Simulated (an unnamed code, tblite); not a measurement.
Cost and result up the ladder for GaMe2F (C₂H₆FGa) (10 atoms). The state is a singlet with charge 0. Geometry: B3LYP-D4/def2-SVP.

```xyz
10

Ga   -0.0329   -0.5317   -0.0435
C     0.7394    0.0590    1.6673
H    -0.0181    0.5946    2.2625
H     1.5825    0.7490    1.5037
H     1.0906   -0.8103    2.2417
C    -0.7113    0.4188   -1.6274
H     0.1182    0.9208   -2.1519
H    -1.4426    1.1924   -1.3445
H    -1.1858   -0.2927   -2.3185
F    -0.1400   -2.2997   -0.1894
```

The unnamed code on 4 threads of Arm Neoverse V1 on a shared host; xTB runs through tblite. Times are rough, summed over both states, and most runs start from the orbitals of an earlier one. PBE0-D4/def2-TZVP serves as the yardstick here, not as an exact answer. The other state is a triplet.

The xTB rows come from tblite.

xTB has no spin-polarisation term.

```tsv
level	functions	wall time	vertical triplet (eV)	difference from PBE0-D4/def2-TZVP (eV)
GFN2-xTB	27	-	4.87	-0.63
GFN1-xTB	33	-	5.93	0.43
PBE-D4/def2-TZVP	177	4.3 s	5.15	-0.36
PBE0-D4/def2-TZVP (with forces)	177	7 s	5.50	0.00
r2SCAN-D4/def2-TZVP	177	9.8 s	5.23	-0.28
```
